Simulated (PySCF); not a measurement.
An unknown gives this computed stick spectrum. The calculation used TDDFT CAM-B3LYP/def2-SVPD, vertical, gas phase, core orbitals frozen in the response in PySCF 2.14.0, density-fitted response routines. Geometries: GFN2-xTB, one conformer each.

```tsv
state	E (eV)	f
S1	5.81	0.018
S2	5.99	0.014
S3	6.16	0.036
S4	6.18	0.015
S5	6.42	0.060
S6	6.59	0.050
S7	6.69	0.0070
S8	6.90	0.0085
```

**Question.** Which candidate is it?
A. `CN[SiH2]P([SiH3])[SiH3]`
B. `CCP1(=N)CC1`
C. `[SiH3]c1cccpc1`
D. `C=N/C=N/C`

**Answer.** A. Its S1, at 5.81 eV, is the highest among the candidates; the nearest of the others has S1 at 5.45 eV. S1 is HOMO→LUMO (64%), HOMO-1→LUMO (23%). Löwdin shares by element: HOMO phosphorus 50%, silicon 15% or more, nitrogen 14% (atoms not listed hold the other 22%); LUMO silicon 31% or more, phosphorus 14%, carbon 10% (atoms not listed hold the other 45%). At the same level the other candidates give, for their lowest levels:
- `[SiH3]c1cccpc1`: 4.82 eV (f 0.007); 4.99 eV (f 0.018); 5.17 eV (f 0.101); 5.48 eV (f 0.000); 5.99 eV (f 0.001); T1 3.21 eV; HOMO -8.32, LUMO -0.53 eV
- `CCP1(=N)CC1`: 5.45 eV (f 0.058); 6.30 eV (f 0.027); 6.56 eV (f 0.041); 6.80 eV (f 0.011); 6.93 eV (f 0.011); T1 4.89 eV; HOMO -7.58, LUMO 1.06 eV
- `C=N/C=N/C`: 4.49 eV (f 0.036); 4.97 eV (f 0.003); 6.58 eV (f 0.021); 6.71 eV (f 0.043); 6.87 eV (f 0.309); T1 3.62 eV; HOMO -8.59, LUMO -0.01 eV

Conformer computed: `[CH3:1][NH:2][SiH2:3][P:4]([SiH3:5])[SiH3:6]`: C1–N2–Si3–P4 176°, N2–Si3–P4–Si5 69°.
Triplets come from the Tamm–Dancoff approximation.

Time and hardware: 4 timed runs behind this (TDDFT CAM-B3LYP/def2-SVPD; inputs of 11 to 18 atoms) needed 12 s to 2.2 min of wall time each, on one thread of various AMD EPYC, Arm Neoverse and Intel Xeon processors (where recorded). Some hosts were shared with other jobs.
